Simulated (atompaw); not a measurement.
# Plane-wave convergence, PAW (atompaw) potential for Th

```json
{"Element": "Th", "Generator": "atompaw 4.2.0.5", "Type": "PAW", "Functional": "PBE", "Relativity": "scalar-relativistic", "Frozen core": "[Xe] 4f14 5d10", "Valence charge": "12", "Reference configuration": "5f0 6s2 6p6 6d2 7s2 7p0", "Partial waves": "6s (bound): rc 2.40 bohr; 7s (bound): rc 2.55 bohr; 6p (bound): rc 3.00 bohr; 7p (bound, empty): rc 3.00 bohr; 6d (bound): rc 3.00 bohr; 6d channel at 1.25 Ry: rc 3.00 bohr; 5f (bound, empty): rc 3.00 bohr; 5f channel at 3.75 Ry: rc 3.00 bohr", "Local potential": "bessel scheme, radius 2.05 bohr", "Core correction": "smooth core density matched at 2.80 bohr", "Augmentation charge": "besselshape compensation charge, radius 2.60 bohr; PAW radius 3.00 bohr; waves and projectors: custom polynom2 7 10 vanderbiltortho"}
```

The pseudo-atom Hamiltonian at the reference potential is diagonalised in spherical Bessel functions j_l(qr) that vanish at 20 bohr, with q² up to the cutoff. All-electron valence levels (Ry): 6s -3.3726, 7s -0.3244, 6p -1.7146, 7p -0.0917, 6d -0.2267, 5f -0.2796.

Question: How do the lowest levels (Ry) of each channel move with the cutoff, and are there ghosts?

Answer:

```tsv
cutoff (Ry)	s #1	s #2	s #3	p #1	p #2	d #1	d #2	f #1	f #2	Σ f·Δε (mRy)
8	-3.3493	-0.3198	-0.0003	-1.7016	-0.0903	-0.2153	0.0479	-0.2473	0.0958	156.9
12	-3.3693	-0.3228	-0.0005	-1.7109	-0.0913	-0.2248	0.0473	-0.2671	0.0954	36.0
15	-3.3703	-0.3229	-0.0006	-1.7121	-0.0914	-0.2251	0.0473	-0.2762	0.0953	26.0
21	-3.3716	-0.3240	-0.0008	-1.7139	-0.0916	-0.2262	0.0472	-0.2773	0.0953	8.4
30	-3.3723	-0.3241	-0.0008	-1.7144	-0.0917	-0.2264	0.0472	-0.2790	0.0953	3.1
40	-3.3726	-0.3243	-0.0008	-1.7145	-0.0917	-0.2266	0.0472	-0.2794	0.0953	1.3
45	-3.3726	-0.3243	-0.0008	-1.7146	-0.0917	-0.2266	0.0471	-0.2794	0.0953	0.8
55	-3.3726	-0.3244	-0.0008	-1.7146	-0.0917	-0.2267	0.0471	-0.2795	0.0953	0.5
400	-3.3727	-0.3244	-0.0008	-1.7146	-0.0917	-0.2267	0.0471	-0.2796	0.0953	0.0
```

Result: no extra level below or beside the all-electron valence levels (s, p, d, f tested); 10 mRy is reached at 21 Ry and 1 mRy at 45 Ry.

Timing: the atompaw run behind this took 11 s (wall time) on one thread (processor not recorded).
